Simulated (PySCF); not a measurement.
The aim was a calculation of CH4O, charge +1, doublet, geometry from GFN2-xTB (a state made from the parent by changing its charge; the spin is typed, not shown lowest) with PySCF with PBE0/def2-SVP, IEF-PCM(water).

PySCF was given this input:
```python
from pyscf import gto, scf, dft, solvent

mol = gto.Mole()
mol.atom = '''
    C    -0.08203668    0.60493218    0.11482401
    O     0.06067739   -0.68366516   -0.17494028
    H    -1.18198643    0.86214509    0.11391237
    H     0.62482878   -1.22970011    0.41246267
    H     0.43910736    0.99198948    0.99712096
    H     0.12485126    1.21529375   -0.81291782
'''
mol.basis = 'def2-svp'
mol.charge = 1
mol.spin = 1
mol.verbose = 4
mol.build()

mf = dft.UKS(mol)
mf.xc = 'pbe0'
mf.PCM()
mf.kernel()
```

Output, abridged:

```
PySCF version 2.14.0

[INPUT] verbose = 4
[INPUT] num. atoms = 6
[INPUT] num. electrons = 17
[INPUT] charge = 1
[INPUT] spin (= nelec alpha-beta = 2S) = 1
[INPUT] symmetry False subgroup None
[INPUT] Mole.unit = angstrom
[INPUT] Symbol           X                Y                Z      unit          X                Y                Z       unit  Magmom
[INPUT]  1 C     -0.082036680000   0.604932180000   0.114824010000 AA   -0.155026857369   1.143156144136   0.216985931424 Bohr   0.0
[INPUT]  2 O      0.060677390000  -0.683665160000  -0.174940280000 AA    0.114663649053  -1.291939913307  -0.330589217355 Bohr   0.0
[INPUT]  3 H     -1.181986430000   0.862145090000   0.113912370000 AA   -2.233630635652   1.629218099738   0.215263181500 Bohr   0.0
[INPUT]  4 H      0.624828780000  -1.229700110000   0.412462670000 AA    1.180755268946  -2.323796423248   0.779441482907 Bohr   0.0
[INPUT]  5 H      0.439107360000   0.991989480000   0.997120960000 AA    0.829792649681   1.874588435650   1.884285527463 Bohr   0.0
[INPUT]  6 H      0.124851260000   1.215293750000  -0.812917820000 AA    0.235934687707   2.296572348396  -1.536192041578 Bohr   0.0

nuclear repulsion = 41.3191666910559
number of shells = 24
number of NR pGTOs = 76
number of NR cGTOs = 48
basis = def2-svp
ecp = {}

******** <class 'pyscf.dft.uks.UKS'> ********
method = UKS
initial guess = minao
damping factor = 0
level_shift factor = 0
DIIS = <class 'pyscf.scf.diis.CDIIS'>
diis_start_cycle = 1
diis_space = 8
diis_damp = 0
SCF conv_tol = 1e-09
SCF conv_tol_grad = None
SCF max_cycles = 50
direct_scf = True
direct_scf_tol = 1e-13
number electrons alpha = 9  beta = 8
XC library pyscf.dft.libxc version 7.1.2
    S. Lehtola, C. Steigemann, M. J. T. Oliveira, and M. A. L. Marques,  SoftwareX 7, 1–5 (2018)
XC functionals = pbe0
    C. Adamo and V. Barone,  J. Chem. Phys. 110, 6158 (1999)
    M. Ernzerhof and G. E. Scuseria,  J. Chem. Phys. 110, 5029 (1999)
radial grids:
    Treutler-Ahlrichs [JCP 102, 346 (1995); DOI:10.1063/1.469408] (M4) radial grids

becke partition: Becke, JCP 88, 2547 (1988); DOI:10.1063/1.454033
pruning grids: <function nwchem_prune>
grids dens level: 3
symmetrized grids: False
atomic radii adjust function: <function treutler_atomic_radii_adjust>
small_rho_cutoff = 0
Set gradient conv threshold to 3.16228e-05
tot grids = 67432
init E= -115.565372848265

cycle= 1 E= -115.080186473183  delta_E= 0.485  |g|= 0.257  |ddm|= 1.53
cycle= 2 E= -115.052363432275  delta_E= 0.0278  |g|=  0.4  |ddm|= 0.42
cycle= 3 E= -115.114893749948  delta_E= -0.0625  |g|= 0.0327  |ddm|= 0.251
cycle= 4 E= -115.115445635876  delta_E= -0.000552  |g|= 0.0239  |ddm|= 0.0398
cycle= 5 E= -115.115686753364  delta_E= -0.000241  |g|= 0.00878  |ddm|= 0.019
cycle= 6 E= -115.115735751454  delta_E= -4.9e-05  |g|= 0.00251  |ddm|= 0.0097
cycle= 7 E= -115.115740358726  delta_E= -4.61e-06  |g|= 0.000483  |ddm|= 0.00359
cycle= 8 E= -115.115740512647  delta_E= -1.54e-07  |g|= 7.73e-05  |ddm|= 0.00069
cycle= 9 E= -115.115740517927  delta_E= -5.28e-09  |g|= 1.47e-05  |ddm|= 0.000111
cycle= 10 E= -115.115740518229  delta_E= -3.03e-10  |g|= 3.28e-06  |ddm|= 3.15e-05
Extra cycle  E= -115.115740518234  delta_E= -4.92e-12  |g|= 3.25e-06  |ddm|= 5.28e-06
converged SCF energy = -115.115740518234  <S^2> = 0.75472633  2S+1 = 2.0047208
```

**Question.** What went wrong, and how is it mended?

**Answer.** mf.PCM() returns a new object, which wasn't kept. The run ends without an error, but with the wrong result: -115.11574 Eh against -115.23461 Eh for the correct input (74.6 kcal/mol). Mend: mf = mf.PCM().
```diff
 mf.xc = 'pbe0'
-mf.PCM()
+mf = mf.PCM()
+mf.with_solvent.method = 'IEF-PCM'
+mf.with_solvent.eps = 78.3553
 mf.kernel()
```
